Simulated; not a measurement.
Fr LVI, 32 electrons, occupied as [Ar] 3d10 4s2 4p2 (the NIST ground configuration). Calculated with a radial shooting solver on a logarithmic mesh with Libxc functionals: scalar-relativistic Kohn-Sham, LDA (Slater exchange, VWN5 correlation), spin-polarised, spherical densities, finite nucleus; open shells are filled with parallel spins first (spin-orbit coupling, left out, can overturn this in heavy ions); Fermi nuclear charge, rms radius 5.6951 fm.

Radial electron density D(r) = 4 pi r^2 rho(r):

| r (bohr) | D(r) (e/bohr) | spin D(r) |
|---|---|---|
| 0.0005785 | 7.602 | -0.000139 |
| 0.0006522 | 9.048 | -0.000154 |
| 0.0007354 | 10.75 | -0.000167 |
| 0.0008225 | 12.60 | -0.000174 |
| 0.0009274 | 14.90 | -0.000170 |
| 0.001046 | 17.58 | -0.000149 |
| 0.001179 | 20.68 | -0.0000987 |
| 0.001329 | 24.26 | -0.00000145 |
| 0.001499 | 28.35 | 0.000168 |
| 0.001676 | 32.68 | 0.000426 |
| 0.00189 | 37.89 | 0.000861 |
| 0.002131 | 43.72 | 0.00154 |
| 0.002403 | 50.16 | 0.00258 |
| 0.002709 | 57.20 | 0.00415 |
| 0.003055 | 64.78 | 0.00650 |
| 0.003417 | 72.25 | 0.00969 |
| 0.003852 | 80.54 | 0.0147 |
| 0.004343 | 88.91 | 0.0219 |
| 0.004897 | 97.10 | 0.0323 |
| 0.005521 | 104.8 | 0.0472 |
| 0.006225 | 111.6 | 0.0683 |
| 0.006963 | 116.8 | 0.0955 |
| 0.007851 | 120.9 | 0.135 |
| 0.008852 | 123.1 | 0.190 |
| 0.009981 | 123.2 | 0.263 |
| 0.01125 | 121.5 | 0.359 |
| 0.01259 | 118.5 | 0.473 |
| 0.01419 | 114.5 | 0.624 |
| 0.016 | 110.6 | 0.807 |
| 0.01804 | 108.2 | 1.02 |
| 0.02034 | 108.4 | 1.25 |
| 0.02293 | 112.2 | 1.47 |
| 0.02565 | 119.3 | 1.66 |
| 0.02892 | 130.2 | 1.78 |
| 0.03261 | 142.8 | 1.80 |
| 0.03677 | 154.6 | 1.66 |
| 0.04146 | 162.6 | 1.36 |
| 0.04674 | 164.4 | 0.921 |
| 0.05228 | 159.5 | 0.470 |
| 0.05895 | 148.6 | 0.0888 |
| 0.06646 | 135.3 | 0.000473 |
| 0.07494 | 124.6 | 0.360 |
| 0.08449 | 120.9 | 1.19 |
| 0.0945 | 124.8 | 2.21 |
| 0.1066 | 134.2 | 3.17 |
| 0.1201 | 142.6 | 3.52 |
| 0.1355 | 142.7 | 2.94 |
| 0.1527 | 130.5 | 1.61 |
| 0.1722 | 107.4 | 0.312 |
| 0.1926 | 81.76 | 0.0486 |
| 0.2172 | 57.14 | 1.42 |
| 0.2448 | 40.08 | 4.22 |
| 0.2761 | 30.31 | 7.20 |
| 0.3113 | 24.25 | 8.82 |
| 0.3509 | 18.56 | 8.34 |
| 0.3925 | 12.79 | 6.39 |
| 0.4426 | 7.123 | 3.82 |
| 0.499 | 3.164 | 1.80 |
| 0.5626 | 1.091 | 0.651 |
| 0.6344 | 0.2847 | 0.178 |
| 0.7153 | 0.05459 | 0.0358 |
| 0.8 | 0.008602 | 0.00591 |
| 0.902 | 0.0008257 | 0.000595 |

D(r) has 3 maxima, at r = 0.00951, 0.0453, 0.128 bohr, and minima at 0.0191, 0.0838 bohr, inside which lie 1.87, 10.93 electrons.

The run behind this took 0.19 s on one thread (processor not recorded).
